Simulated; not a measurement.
cis-[MnF2(acac)2]- (C10H14F2MnO4⁻). Charge -1, multiplicity 3. Geometry PBE-D4/def2-SVP; atoms count from 1.

Cartesian coordinates in Å:
```
Mn 0.120 -1.072 -0.657
F 0.561 -2.751 -0.196
F -0.087 -1.447 -2.402
O 0.142 -0.551 1.230
C 1.199 -0.353 1.923
C 0.963 -0.157 3.409
C 2.515 -0.282 1.405
C 2.828 -0.424 0.034
C 4.263 -0.255 -0.430
O 1.997 -0.693 -0.905
H 1.875 0.156 3.953
H 0.166 0.601 3.560
H 0.588 -1.102 3.857
H 3.338 -0.075 2.104
H 4.968 -0.089 0.409
H 4.332 0.602 -1.134
H 4.575 -1.157 -0.998
O -1.757 -1.434 -0.404
C -2.710 -0.625 -0.688
C -4.100 -1.202 -0.492
C -2.562 0.703 -1.147
C -1.312 1.351 -1.291
C -1.258 2.791 -1.765
O -0.174 0.824 -1.035
H -4.240 -1.494 0.571
H -4.902 -0.493 -0.778
H -4.202 -2.132 -1.090
H -3.473 1.276 -1.374
H -2.259 3.261 -1.832
H -0.774 2.840 -2.764
H -0.619 3.383 -1.076
```

Single mean-field runs in def2-TZVP are fitted with def2-universal-jkfit. The name describes the quintet; other states may take another shape. At PBE0-D4/def2-TZVP a quintet of charge -1 lies 1.05 eV below the triplet, each at its own geometry.

Problem. Estimate the Mulliken populations of the heavy atoms from the PBE0/def2-TZVP orbitals of the program.

Solution. 
```
atom  charge (e)  spin (α − β)  d electrons
 Mn1        0.59          2.06         5.36
  F2       -0.49          0.02            –
  F3       -0.49          0.02            –
  O4       -0.34         -0.02            –
  C5        0.38         -0.01            –
  C6       -0.40          0.00            –
  C7       -0.47          0.01            –
  C8        0.41         -0.01            –
  C9       -0.39          0.00            –
 O10       -0.29         -0.02            –
 O18       -0.29         -0.02            –
 C19        0.40         -0.02            –
 C20       -0.39          0.00            –
 C21       -0.46          0.01            –
 C22        0.38         -0.01            –
 C23       -0.40          0.00            –
 O24       -0.34         -0.02            –
```
Mulliken values depend strongly on the basis.

Problem. Where does the spin sit?

Solution. Summed by element: Mn 2.06, F 0.04, O -0.07, C -0.02, H -0.01, of 2 unpaired in all. Largest on single atoms: Mn1 2.06, F2 0.02, F3 0.02.

Problem. And the Mayer bond orders between heavy atoms (over 0.3)?

Solution. Mn1–F2 0.85 (1.80 Å); Mn1–F3 0.84 (1.80 Å); Mn1–O4 0.51 (1.96 Å); Mn1–O10 0.57 (1.93 Å); Mn1–O18 0.57 (1.93 Å); Mn1–O24 0.51 (1.96 Å); O4–C5 1.51 (1.28 Å); C5–C6 0.96 (1.52 Å); C5–C7 1.37 (1.42 Å); C7–C8 1.36 (1.41 Å); C8–C9 0.96 (1.52 Å); C8–O10 1.49 (1.28 Å); O18–C19 1.49 (1.28 Å); C19–C20 0.96 (1.52 Å); C19–C21 1.36 (1.41 Å); C21–C22 1.37 (1.42 Å); C22–C23 0.96 (1.52 Å); C22–O24 1.51 (1.28 Å).
